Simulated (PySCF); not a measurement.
Intended: C4H6ClN2Pd (SMILES CC#[N]->[Pd]([Cl])<-[N]#CC), doublet, geometry from GFN2-xTB (such geometries of metal compounds can be far from the true shape) (the multiplicity is a formal guess) (all electrons, no relativity), MN15/3-21G in PySCF.

PySCF was given this input:
```python
from pyscf import gto, scf, dft

mol = gto.M(
    atom='''
Pd    0.53547728   -0.23095976   -0.05688024
Cl    1.31327158    0.47627670   -1.99283747
C    -0.79265635   -1.88015951    3.93483482
C    -0.23803901   -1.42946845    2.69405779
N     0.22418556   -1.07640922    1.69977923
H    -0.54338503   -1.17338198    4.72615221
H    -0.38775873   -2.86017522    4.18716045
H    -1.87647185   -1.95056369    3.84457694
C    -2.10723888    2.30065959   -2.17008040
C    -1.72057591    1.47720959   -1.06522501
N    -1.42406764    0.81631576   -0.16674902
H    -1.29407186    2.31331104   -2.89654909
H    -2.30131624    3.31497194   -1.82361887
H    -3.00433245    1.89448944   -2.63572839
''',
    basis='3-21g',
    spin=3,
    verbose=4,
)

mf = dft.UKS(mol)
mf.xc = 'mn15'
mf.kernel()
mf.analyze()
```

What the program printed (banner, timings and long lists left out):

```
PySCF version 2.14.0

[INPUT] verbose = 4
[INPUT] num. atoms = 14
[INPUT] num. electrons = 107
[INPUT] charge = 0
[INPUT] spin (= nelec alpha-beta = 2S) = 3
[INPUT] symmetry False subgroup None
[INPUT] Mole.unit = angstrom
[INPUT] Symbol           X                Y                Z      unit          X                Y                Z       unit  Magmom
[...]
nuclear repulsion = 804.723614998657
number of shells = 63
number of NR pGTOs = 216
number of NR cGTOs = 115
basis = 3-21g
ecp = {}

******** <class 'pyscf.dft.uks.UKS'> ********
method = UKS
initial guess = minao
damping factor = 0
level_shift factor = 0
DIIS = <class 'pyscf.scf.diis.CDIIS'>
diis_start_cycle = 1
diis_space = 8
diis_damp = 0
SCF conv_tol = 1e-09
SCF conv_tol_grad = None
SCF max_cycles = 50
direct_scf = True
direct_scf_tol = 1e-13
number electrons alpha = 55  beta = 52
XC library pyscf.dft.libxc version 7.1.2
    S. Lehtola, C. Steigemann, M. J. T. Oliveira, and M. A. L. Marques,  SoftwareX 7, 1–5 (2018)
XC functionals = mn15
    H. S. Yu, X. He, S. L. Li, and D. G. Truhlar,  Chem. Sci. 7, 5032–5051 (2016)
    H. S. Yu, X. He, S. L. Li, and D. G. Truhlar,  Chem. Sci. 7, 5032–5051 (2016)
radial grids:
    Treutler-Ahlrichs [JCP 102, 346 (1995); DOI:10.1063/1.469408] (M4) radial grids

becke partition: Becke, JCP 88, 2547 (1988); DOI:10.1063/1.454033
pruning grids: <function nwchem_prune>
grids dens level: 3
symmetrized grids: False
atomic radii adjust function: <function treutler_atomic_radii_adjust>
small_rho_cutoff = 0
Set gradient conv threshold to 3.16228e-05
tot grids = 184184
init E= -5630.47389567277

cycle= 1 E= -5638.0959502929  delta_E= -7.62  |g|= 0.689  |ddm|= 3.08

cycle= 2 E= -5637.36639916654  delta_E= 0.73  |g|= 1.41  |ddm|=  2.1

cycle= 3 E= -5638.29223057246  delta_E= -0.926  |g|= 0.241  |ddm|= 1.59

cycle= 4 E= -5638.31391999345  delta_E= -0.0217  |g|= 0.16  |ddm|= 0.665

cycle= 5 E= -5638.32702201955  delta_E= -0.0131  |g|= 0.034  |ddm|= 0.265

cycle= 6 E= -5638.32773628185  delta_E= -0.000714  |g|= 0.0261  |ddm|= 0.144

cycle= 7 E= -5638.32822666658  delta_E= -0.00049  |g|= 0.0114  |ddm|= 0.036

cycle= 8 E= -5638.32844944273  delta_E= -0.000223  |g|= 0.00892  |ddm|= 0.0497

cycle= 9 E= -5638.32865207752  delta_E= -0.000203  |g|= 0.007  |ddm|= 0.0601

cycle= 10 E= -5638.32877737887  delta_E= -0.000125  |g|= 0.00475  |ddm|= 0.045

cycle= 11 E= -5638.32889887515  delta_E= -0.000121  |g|= 0.00239  |ddm|= 0.0644

[...]
converged SCF energy = -5638.32909261194  <S^2> = 3.7545602  2S+1 = 4.0022794
Total Energy =                       -5638.329092611943452
[...]
spin_pop of  9 C 1s       -0.00000
spin_pop of  9 C 2s        0.00778
spin_pop of  9 C 3s       -0.00013
spin_pop of  9 C 2px       0.12973
spin_pop of  9 C 2py       0.00873
spin_pop of  9 C 2pz       0.04413
spin_pop of  9 C 3px       0.00099
spin_pop of  9 C 3py      -0.00002
spin_pop of  9 C 3pz       0.00009
spin_pop of  10 N 1s        0.00000
spin_pop of  10 N 2s        0.02863
spin_pop of  10 N 3s       -0.00004
spin_pop of  10 N 2px       0.04248
spin_pop of  10 N 2py       0.00681
spin_pop of  10 N 2pz       0.02962
spin_pop of  10 N 3px       0.00384
spin_pop of  10 N 3py       0.00057
spin_pop of  10 N 3pz       0.00024
spin_pop of  11 H 1s        0.02249
spin_pop of  11 H 2s        0.00028
spin_pop of  12 H 1s        0.00630
spin_pop of  12 H 2s       -0.00002
spin_pop of  13 H 1s        0.00603
spin_pop of  13 H 2s       -0.00002
 ** Mulliken Spin Density (per atom)  **
spin density of  0 Pd =      1.47430
spin density of  1 Cl =      0.39066
spin density of  2 C =     -0.03279
spin density of  3 C =      0.44421
spin density of  4 N =      0.30753
spin density of  5 H =      0.00357
spin density of  6 H =      0.05393
spin density of  7 H =      0.03434
spin density of  8 C =     -0.01427
spin density of  9 C =      0.19129
spin density of  10 N =      0.11215
spin density of  11 H =      0.02277
spin density of  12 H =      0.00628
spin density of  13 H =      0.00602
 ** Mulliken pop alpha/beta on meta-lowdin orthogonal AOs **
 ** Mulliken pop       alpha | beta **
In total            55.00000 | 52.00000
 ** Mulliken atomic charges   ( Nelec_alpha | Nelec_beta ) **
charge of  0Pd =      1.06709  (    23.20361     21.72930 )
charge of  1Cl =     -0.55723  (     8.97394      8.58329 )
charge of  2C =     -0.29424  (     3.13072      3.16351 )
charge of  3C =      0.04705  (     3.19858      2.75437 )
charge of  4N =     -0.50369  (     3.90561      3.59808 )
charge of  5H =      0.13615  (     0.43371      0.43014 )
charge of  6H =      0.10658  (     0.47367      0.41974 )
charge of  7H =      0.12369  (     0.45533      0.42099 )
charge of  8C =     -0.30197  (     3.14385      3.15812 )
charge of  9C =      0.09562  (     3.04784      2.85654 )
charge of  10N =     -0.34282  (     3.72749      3.61534 )
charge of  11H =      0.14039  (     0.44119      0.41842 )
charge of  12H =      0.14162  (     0.43233      0.42605 )
charge of  13H =      0.14178  (     0.43212      0.42610 )
Dipole moment(X, Y, Z, Debye): -3.39745,  1.37815,  0.73162
```

**Question.** Why isn't this the intended calculation, and what should change?

**Answer.** The spin was typed as 3, another state of the same parity. The run ends without an error, but with the wrong result: -5638.32909 Eh against -5638.52785 Eh for the correct input (124.7 kcal/mol). Signs: electrons (alpha, beta) 55, 52 in place of 54, 53; <S^2> 3.75 in place of 0.75. Mend: spin=1.
```diff
     basis='3-21g',
-    spin=3,
+    spin=1,
 )
```
